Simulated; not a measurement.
The numbers below are computed, except where a source is named.
Kinetic energies: the exact non-interacting value of the Kohn-Sham orbitals and orbital-free approximations, in hartree. Species: Ar [Ar]; Md91+ [Ne]; Rn3+ [Hg] 6p3; Mc [Rn] 5f14 6d10 7s2 7p3. Level of theory: non-relativistic Kohn-Sham, exchange-only PBE, spin-polarised, spherical densities, point nucleus (a radial shooting solver on a logarithmic mesh with Libxc functionals). Every spin shell is full or empty, so the densities are truly spherical. Functionals are evaluated on that one density, not self-consistently.

functional	Ar	Md91+	Rn3+	Mc
exact	526.643	19529.8	21863.2	43581.9
Thomas-Fermi	489.48	18399	20880	41794
von Weizsacker	307.76	10659	7554.2	13650
TF + vW	797.24	29059	28434	55444
TF + vW/9	523.68	19584	21720	43311
APBEK	528.12	19718	21876	43602
revAPBEK	529.86	19777	21905	43651
Thakkar	526.12	19631	21692	43201
Pearson	519.15	19408	21688	43260
LKT	679.92	25024	25252	49636

Run times: 4 timed runs behind this took 0.1 to 0.42 s of wall time each, on one thread (processor not recorded).
